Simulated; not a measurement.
CH₄ClNSi (`C=N[SiH2]Cl`), relaxed with RKS PBE-D4/def2-SVP from a rough embedded geometry. The force threshold is 0.03 eV/Å; the program also tests the step.

Total charge 0; spin multiplicity 1.

Start:

```xyz
8

C     1.264    0.278    0.597
N     0.108    0.717    0.686
Si   -1.053   -0.115   -0.294
Cl   -0.701    0.070   -2.207
H     1.668   -0.545   -0.066
H     2.124    0.810    1.181
H    -0.984   -1.589    0.052
H    -2.425    0.374    0.052
```

```
        step  energy (eV)  largest force (eV/Å)  largest move (Å)
           1  -22972.1236                 3.752             0.000
           2  -22972.3855                 1.713             0.114
           3  -22972.4492                 0.762             0.100
           4  -22972.4637                 0.400             0.197
5 (rejected)  -22972.4525                 0.440             0.180
           6  -22972.4931                 0.135             0.088
           7  -22972.5020                 0.129             0.086
           8  -22972.5212                 0.279             0.148
           9  -22972.5527                 0.677             0.196
          10  -22972.5933                 0.798             0.197
          11  -22972.6593                 0.265             0.200
          12  -22972.6708                 0.448             0.198
          13  -22972.6856                 0.255             0.065
          14  -22972.6871                 0.076             0.013
          15  -22972.6872                 0.009             0.004
```

End:

```xyz
8

C     1.386    0.386    0.577
N     0.176    0.122    0.873
Si   -1.126   -0.292   -0.221
Cl   -0.529   -0.328   -2.233
H     1.789    0.391   -0.467
H     2.118    0.634    1.380
H    -1.618   -1.654    0.153
H    -2.197    0.741   -0.062
```

Hardware: 2 threads of an Arm Neoverse V1 on a shared host. Wall time 24 s, peak host memory 0.14 GiB.
